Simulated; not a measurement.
Results of a calculation; reference values are marked as such.
The actinium ion Ac13+, configuration [Xe] 4f14 5d8. Code: a radial shooting solver on a logarithmic mesh with Libxc functionals. Model: Dirac Kohn-Sham, LB94 model potential, spin-unpolarised, spherical densities, finite nucleus; open shells fill j = l - 1/2 first; Fermi nuclear charge, rms radius 5.6697 fm.

Normalised radial functions P(r) = r R(r) (large component), r in bohr:

```
   r/bohr * 4f5/2, o 5d3/2 (the largest magnitude, 1.7, reaches the edge; | marks zero, & curves that meet)
 0.001676                             &
 0.001921                             &
   0.0022                             &
 0.002501                             &
 0.002865                             &
 0.003283                             &
 0.003761                             &
 0.004309                             &
 0.004936                             &
 0.005656                             &
 0.006479                             &
 0.007423                             &
 0.008505                             &
 0.009744                             &
  0.01116                             &
  0.01279                             &
  0.01465                             &
  0.01679                             *o
  0.01923                             *o
  0.02204                             *o
  0.02525                             * o
  0.02892                             * o
  0.03314                             *  o
  0.03796                             |* o
  0.04315                             |*  o
  0.04943                             |*   o
  0.05664                             | *   o
  0.06489                             | *    o
  0.07434                             |   *  o
  0.08517                             |    *  o
  0.09758                             |      &
   0.1118                             |     o  *
   0.1281                             |    o      *
   0.1467                             | o            *
   0.1681                            o|                 *
   0.1926                        o    |                    *
   0.2207                     o       |                       *
   0.2528                   o         |                         *
   0.2896                  o          |                          *
   0.3318                   o         |                          *
   0.3802                       o     |                        *
   0.4356                            o|                     *
    0.499                             |     o            *
   0.5717                             |           o  *
    0.655                             |          *    o
   0.7444                             |      *           o
   0.8529                             |    *              o
   0.9771                             |  *              o
    1.119                             |*             o
    1.283                             |*         o
    1.469                             *      o
    1.684                             *   o
    1.929                             * o
     2.21                             *o
    2.532                             &
      2.9                             &
```

4f5/2: eigenvalue -528.55 eV, 0 radial nodes, <r> = 0.373 bohr, 90 % of the charge inside 0.580 bohr. 5d3/2: eigenvalue -289.45 eV, 2 radial nodes at r = 0.160, 0.442 bohr, <r> = 0.893 bohr, 90 % of the charge inside 1.28 bohr.

The run behind this needed 0.16 s of wall time on one thread (processor not recorded).
